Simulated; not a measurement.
## Abstraction of H: AlH(SH)2 + SnH(CH3)(SiH3) → Al(SH)2 + SnH2(CH3)(SiH3)

Species: AlH(SH)2, singlet; SnH(CH3)(SiH3), doublet; Al(SH)2, doublet; SnH2(CH3)(SiH3), singlet. A radical takes H: the energy is the difference in strength between the Al–H bond broken and the Sn–H bond made.

Shapes, held fixed at every level: PBE0-D4/def2-TZVP. Flexible molecules stand in one conformer, not always the lowest. Programs: an electronic-structure code. The zero-point and thermal change to 298 K, harmonic and unscaled (PBE0-D4/def2-TZVP), is +1.0 kJ/mol.

```tsv
level	kind	ΔH(298 K) (kJ/mol)	less CCSD(T)/def2-TZVPP	core time (sum over the molecules)
PBE-D4/def2-TZVPP	GGA	+30.6	-5.4	38 s
r2SCAN-D4/def2-TZVPP	meta-GGA	+35.0	-1.0	69 s
B3LYP-D4/def2-TZVPP	global hybrid	+38.8	+2.8	64 s
PBE0-D4/def2-TZVPP	global hybrid	+31.8	-4.2	53 s
r2SCAN0-D4/def2-TZVPP	global hybrid	+35.5	-0.5	80 s
wB97M-V/def2-TZVPP	range-separated hybrid	+46.6	+10.6	2.7 min
CCSD/def2-SVP	coupled cluster or CI	+42.6	+6.6	–
CCSD(T)/def2-TZVPP	coupled cluster or CI	+36.0	0.0	33 min
```

The highest level, CCSD(T)/def2-TZVPP, gives ΔH(298 K) = +36.0 kJ/mol; the levels span +30.6 to +46.6. The column of differences is taken from that level and isn't an error. No measured value is set beside it here. Open shells run unrestricted. For atoms past krypton def2 sets carry core potentials with scalar relativity. Outer-core shells of Sn are correlated, in sets that cover them unevenly. Core time is wall time times threads, on shared x86 and Arm servers, and rough.

Time and hardware: 36 timed runs behind this (inputs of 5 to 11 atoms) needed 1.7 s to 6 min of wall time each (median 6.3 s), on 2 to 4 threads (processor not recorded), plus one NVIDIA H100 GPU for one of the runs. Among them: PBE-D4/def2-TZVPP single point (4 runs), 2.2 to 4.2 s each on 2 to 4 threads; PBE0-D4/def2-TZVP vibrational analysis (4 runs), 79 s to 2.2 min each on 2 to 4 threads. Each time covers all that its run computed. Some GPUs were shared, and the program was a development build.
